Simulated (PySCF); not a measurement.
## Ionisation energy of Pu⁵³⁺ by level of theory

Pu⁵³⁺ [Kr] 4d5 (6S) → Pu⁵⁴⁺ [Kr] 4d4 (5D), as a difference of total energies. Calculation: PySCF 2.14, in an even-tempered Gaussian basis (17 s from 7.2 bohr⁻², ratio 2.5; 11 p from 9.3 bohr⁻², ratio 2.5; 8 d from 9.3 bohr⁻², ratio 2.5; 4 f from 42 bohr⁻², ratio 2.7; 3 g from 62 bohr⁻², ratio 2.7); the non-relativistic Hamiltonian (point nucleus). Correlated levels: outer shells: [Ar] 3d10 frozen; virtual orbitals above 40 to 60 times the deepest correlated orbital energy dropped. The calculations carry no spin-orbit coupling.

```tsv
method	ionisation energy (eV)
UHF	3169.3
LDA	3168.8
PBE	3168.8
PBE0	3169.4
r2SCAN	3170.0
r2SCANh	3170.1
TPSS	3168.5
MP2 (outer shells)	3168.8
SCS-MP2 (outer shells)	3168.6
```

Spin-orbit coupling is strong in these open shells (close to jj coupling). The scalar numbers leave it out and a first-order estimate fails, so it can dominate the gap to the real levels.

The gap to the reference is mostly relativistic.

For comparison: 3146 ± 5 eV (theoretical estimate listed by NIST; NIST Atomic Spectra Database, ionization energies).
